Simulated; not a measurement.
The gradient vanishes at this geometry of H4S2Si2 (point group C2v).

```xyz
8

Si     1.1948    -0.1038    -0.0123
Si    -1.1131    -0.4409     0.0717
S     -1.3305     1.7006    -0.1637
S      0.7740     2.0079    -0.2406
H      1.9265    -0.6569    -1.1723
H      1.9742    -0.3898     1.2114
H     -1.7369    -1.1920    -1.0390
H     -1.6891    -0.9251     1.3447
```
Charge 0, spin multiplicity 1.

A frequency calculation with frozen-core MP2/def2-TZVP, restricted follows. What does it show?

First-order saddle, 79i cm⁻¹. Modes (cm⁻¹): 79i, 251, 347, 453, 486, 490, 525, 551, 621, 632, 720, 811, 970, 985, 2278, 2283, 2286, 2293. The lowest imaginary mode moves mainly H6, H5, H8, H7, S3. Stepping along it and relaxing lowers the energy by 1.81 kcal/mol: the bonds are kept (that point against this one: another conformation, Si–S–S–Si torsions 33° against 0°), and the point group is then C2 (minimum).
